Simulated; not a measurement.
The numbers below are computed, except where a source is named.
Es14+, 85 electrons, occupied as [Hg] 5f4 6p1.

Code: a radial shooting solver on a logarithmic mesh with Libxc functionals. Model: Dirac Kohn-Sham, PBE, spin-unpolarised, spherical densities, point nucleus; open shells are shared between the two j in proportion to 2j + 1.

Energy parts (eV):
| part | energy |
|---|---|
| total | -923841.26 |
| kinetic | 1189533.01 |
| electron-nucleus | -2416356.49 |
| Hartree | 317677.43 |
| exchange-correlation | -14695.22 |

Orbitals (lengths in bohr, moments of r in powers of bohr; <r^-3> diverges for s and p1/2; r(max) is where P^2 peaks):
orbital      occ.  eigenvalue (eV)  <r^-3>    r(max)  small-component weight
1s1/2           2        -139239.5       -  0.007033                1.52e-01
2s1/2           2        -26970.56       -   0.04315                3.64e-02
2p1/2           2        -26059.55       -   0.03012                3.65e-02
2p3/2           4        -20501.99   46280   0.04002                2.98e-02
3s1/2           2        -7161.485       -    0.1224                1.26e-02
3p1/2           2        -6750.472       -    0.1129                1.26e-02
3p3/2           4        -5444.956   11860    0.1323                1.06e-02
3d3/2           4        -4819.780    2126    0.1012                1.05e-02
3d5/2           6        -4567.521    1562    0.1062                1.00e-02
4s1/2           2        -2093.762       -    0.2715                4.72e-03
4p1/2           2        -1905.262       -    0.2669                4.61e-03
4p3/2           4        -1551.798    3268    0.3037                3.85e-03
4d3/2           4        -1260.067   559.1    0.2904                3.64e-03
4d5/2           6        -1197.019   398.6    0.3006                3.46e-03
4f5/2           6        -813.0312   103.0    0.2512                3.12e-03
4f7/2           8        -795.5845   95.44    0.2555                3.05e-03
5s1/2           2        -677.1431       -    0.5520                1.65e-03
5p1/2           2        -599.5750       -    0.5636                1.55e-03
5p3/2           4        -506.2814   865.8    0.6352                1.28e-03
5d3/2           4        -392.4011   131.2    0.6693                1.09e-03
5d5/2           6        -377.8198   92.87    0.6906                1.04e-03
6s1/2           2        -283.1029       -     1.082                5.68e-04
6p1/2    0.333333        -253.9819       -     1.137                5.17e-04
5f5/2     1.71429        -246.0375   17.59    0.7759                7.32e-04
5f7/2     2.28571        -243.1308   16.26    0.7870                7.15e-04
6p3/2    0.666667        -227.9530   247.6     1.266                4.43e-04

The highest occupied level is 6p3/2 at -227.95 eV. Summed over all electrons, <r^2> = 21.45 bohr^2, which gives a Langevin (diamagnetic) susceptibility term of -17 x 10^-6 cm^3/mol. For comparison, the ionisation energy in NIST's Atomic Spectra Database is 270 eV (theoretical). In exact Kohn-Sham theory the highest level is minus the ionisation energy, but local and semilocal functionals leave it too shallow, through self-interaction and a potential that decays too fast; potentials with the right tail come closer.

Beside tabulated values, note that spin-unpolarised runs miss the spin-polarisation part of the exchange energy of open shells.

The run behind this took 0.22 s of wall time on one thread (processor not recorded).
